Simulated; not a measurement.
The same path of FH6NSi2 (10 atoms, charge 0, multiplicity 1) was run 3 times with different band settings. Lost on the way: Si1–F2, N3–H4. Made: F2–H4.

Computed with RKS r2SCAN-D4/def2-SVP.

Relaxed end points:

```xyz
10
Properties=species:S:1:pos:R:3
Si 0.650 0.555 -0.208
F 1.983 -0.097 -0.912
N -0.561 1.040 -1.320
H -0.482 1.909 -1.841
H 1.119 1.785 0.491
Si -0.237 -1.109 1.179
H -1.134 0.365 -1.816
H -1.314 -0.540 2.048
H 0.814 -1.721 2.049
H -0.838 -2.187 0.330
```

```xyz
10
Properties=species:S:1:pos:R:3
Si -0.313 1.114 0.168
F 0.720 -1.224 -1.482
N 0.108 1.210 -1.401
H 0.546 -0.276 -1.681
H -0.815 2.288 0.956
Si -0.093 -0.997 1.158
H 0.059 2.067 -1.951
H -0.547 -0.808 2.575
H 1.335 -1.407 1.167
H -1.001 -1.967 0.493
```

Common settings: climbing image yes; spring 5.0 eV/Å²; optimiser quadratic models (default); start path through a guess of the saddle point; force threshold 0.05 eV/Å; end points relaxed.

| run | movable images | iteration limit |
| --- | --- | --- |
| 1 | 5 | 60 |
| 2 | 1 | 60 |
| 3 | 5 | 10 |

**Question.** What does each run give, and how far can it be trusted?

**Answer.** Run 1: converged after 28 iterations, highest image 3.281 eV above the first end. The profile has 2 maxima (images 2, 5) with wells between them (image 3): this band takes more than one step, which may be the mechanism or a detour left from its start path. Neighbouring images differ by up to 2.9 eV, so the band resolves the path poorly. A vibrational analysis at the climbing image gives one clearly imaginary mode, 308i cm⁻¹: a first-order saddle point.
Run 2: not converged after 60 iterations, highest image 3.067 eV above the first end. The band didn't meet its force threshold, so its energies are provisional: the largest band force was still 0.52 eV/Å, and over the last iterations the top moved between 3.07 and 3.13 eV. Neighbouring images lie up to 6.1 Å apart, so the band is torn or far too coarse. So few images can step over the top or miss a turn of the path.
Run 3: not converged after 10 iterations, highest image 3.067 eV above the first end. The band didn't meet its force threshold, so its energies are provisional: the largest band force was still 0.59 eV/Å, and over the last iterations the top moved between 3.05 and 3.07 eV.
The orbitals stay closed-shell, which can raise the energy where a bond breaks towards radicals; this wasn't checked here.

Cost: 6 timed runs behind this (2 unconverged or failed) lasted 15 s to 2.3 min of wall time each (median 43 s), on 2 threads of AMD EPYC 9R45 (Zen 5). Of these: r2SCAN-D4/def2-SVP relaxation (2 runs, 10 atoms), 15 to 26 s each; r2SCAN-D4/def2-SVP vibrational analysis, 35 s; r2SCAN-D4/def2-SVP path search (10 atoms), 2.3 min. Launch command: `dft run input.yaml --threads 2 --pin off --max-ram 3072MiB --backend cpu --events-out ev --progress --plain --runs-dir out`. The times give a sense of scale, and aren't a controlled comparison. The hosts were shared, and the program was a development build.
